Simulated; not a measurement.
Ideal-gas functions of C$_{2}$H$_{3}$BrN$_{2}$Si, SMILES `Br/C=N\C1=N[SiH2]1` at 500 K and 1 bar, from a frequency run at PBE0-D4/def2-TZVP.

Molar mass 163.05 g/mol, point group C1 (symmetry number 1), electronic degeneracy 1, moments of inertia 112.007, 548.208, 616.209 u Å². Harmonic wavenumbers (cm⁻¹, unscaled): 52, 86, 227, 322, 499, 519, 579, 615, 655, 677, 732, 765, 869, 963, 1154, 1310, 1631, 1761, 2260, 2279, 3203.

Use S(trans) = R[1.5 ln M + 2.5 ln T − 1.1517]; rotational temperatures θ = 24.2544 K / I; S(rot) = R[ln(√π/σ · √(T³/θAθBθC)) + 1.5]; for each mode x = 1.438777 ν̃/T, S = R[x/(eˣ − 1) − ln(1 − e⁻ˣ)] and H = RT x/(eˣ − 1); 1 cm⁻¹ = 0.0119627 kJ/mol; R = 8.31446 J/(mol·K).

Question: By hand: the entropy, in J/(mol·K).

Answer: Translation 183.1. Rotation: θ = 0.2165, 0.0442, 0.0394 K, giving 127.5. Vibration, mode by mode: 24.12, 19.95, 12.00, 9.24, 5.99, 5.71, 4.97, 4.58, 4.18, 3.97, 3.50, 3.25, 2.57, 2.08, 1.34, 0.93, 0.44, 0.32, 0.09, 0.09, 0.01, in all 109.3. Electronic 0.0. Sum 419.9 J/(mol·K).

Question: By hand: H − E and G − E in kJ/mol, counted from the electronic energy.

Answer: Zero-point energy ½ × 21158 × 0.0119627 = 126.6; thermal vibration 27.9; translation, rotation and pV give 4 RT = 16.6. H − E = 171.1 kJ/mol, and G − E = 171.1 − 500 × 419.9/1000 = -38.8 kJ/mol.

Vibration gives 26 % of the entropy, 44.1 J/(mol·K) of it from the modes under 150 cm⁻¹: soft modes count most, and the harmonic formula is weakest for them. The sum counts one conformer and one mirror image; others add a mixing term.

Wall-clock times of runs on this molecule (9 atoms): PBE0-D4/def2-TZVP relaxation, 58 s; PBE0-D4/def2-TZVP vibrational analysis, 3 min. They ran on 4 threads of Arm Neoverse V2. The hosts were shared, so the times are rough. The program was a development build.
